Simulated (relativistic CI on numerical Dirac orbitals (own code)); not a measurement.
## The 31-electron sequence from Pa⁶⁰⁺ to Lr⁷²⁺

Calculated at this level of theory: Dirac-Coulomb-Breit CI, orbitals from a KLI potential per configuration, model QED (radiative potential, 1s self-energy scaled to tabulated hydrogen-like ionisation energies), unscaled Slater integrals (own radial code, finite nucleus).

Configuration list (outside the closed core [Ar] 3d10): 4s2.4p, 4s.4p2, 4p3, 4s2.4d, 4s.4p.4d, 4s2.4f, 4p.4d2, 4d3, 4d2.4f. Double excitations out of closed p, d and f shells are left out; levels of such configurations are missing from the list, as are those of other unlisted configurations, and high levels can miss mixing partners.

Energies above each ion's lowest level, in eV. Levels are followed by their leading LS label, which can pass from one level to another where the coupling changes.

```tsv
Ion	4s2.4p 2P°_1/2	4s.4p2 4P_1/2	4s2.4p 2P°_3/2	4s.4p2 4P_3/2	4s.4p2 2D_5/2
Pa⁶⁰⁺	0	145.69	297.65	422.96	435.76
Cm⁶⁵⁺	0	161.37	398.98	538.15	552.02
Bk⁶⁶⁺	0	164.6	422.52	564.56	578.64
Cf⁶⁷⁺	0	167.83	447.28	592.19	606.48
Es⁶⁸⁺	0	171.1	473.33	621.13	635.64
Fm⁶⁹⁺	0	174.35	500.71	651.4	666.13
Md⁷⁰⁺	?	?	?	?	?
No⁷¹⁺	0	180.96	559.83	716.38	731.54
Lr⁷²⁺	0	184.19	591.68	751.11	766.48
```

(1) Fill in the row of Md⁷⁰⁺.

The lowest level keeps the configuration 4s2.4p and J = 1/2 throughout.

Between Z = 100 and 103 the energy of 4s.4p2 4P_1/2 follows a local power law Z^1.9. For orientation: electrostatic splittings inside a shell grow about linearly with the screened charge, excitations that change n as its square, and fine structure as its fourth power; written in Z itself the exponents are larger, since the screened charge grows faster in proportion.

## Answers

(1) 4s2.4p 2P°_1/2 0, 4s.4p2 4P_1/2 177.65, 4s2.4p 2P°_3/2 529.52, 4s.4p2 4P_3/2 683.14, 4s.4p2 2D_5/2 698.08 (eV).

Time and hardware: 9 timed runs behind this took 0.23 to 0.25 s of wall time each (median 0.24 s), on one thread of AMD EPYC 9R45 (Zen 5). The hosts were shared, so the times are rough.
